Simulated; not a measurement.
Results of a calculation; reference values are marked as such.
Q: The mean radii <r> (bohr) of the occupied orbitals of an atom or ion are listed with their occupations. Code: a radial shooting solver on a logarithmic mesh with Libxc functionals. Model: Dirac Kohn-Sham, PBE, spin-unpolarised, spherical densities, point nucleus.

orbital  occ.      <r>
1s1/2       2  0.01408
2s1/2       2  0.05840
2p1/2       2  0.04744
2p3/2       4  0.05739
3s1/2       2   0.1518
3p1/2       2   0.1428
3p3/2       4   0.1607
3d3/2       4   0.1387
3d5/2       6   0.1440
4s1/2       2   0.3295
4p1/2       2   0.3279
4p3/2       4   0.3627
4d3/2       4   0.3589
4d5/2       6   0.3692
4f5/2       6   0.3558
4f7/2       8   0.3607
5s1/2       2   0.6480
5p1/2       2   0.6643

Name the element and its charge. Open shells, if any, fill j = l - 1/2 first.

A: Z = 90, thorium, charge +26: Th26+ in [Kr] 4d10 4f14 5s2 5p2. The 1s radius gives Z: for a bare nucleus <r> = (2 gamma + 1)/(2Z) with gamma = sqrt(1 - (Z/c)^2), 0.01393 bohr for Z = 90, and screening makes it slightly larger (0.01408 here). The occupations add up to 64, and the charge is Z minus that.

Run time: the calculation behind this needed 0.21 s of wall time on one thread of Arm Neoverse N1. The host was shared with other jobs, which can slow a run.
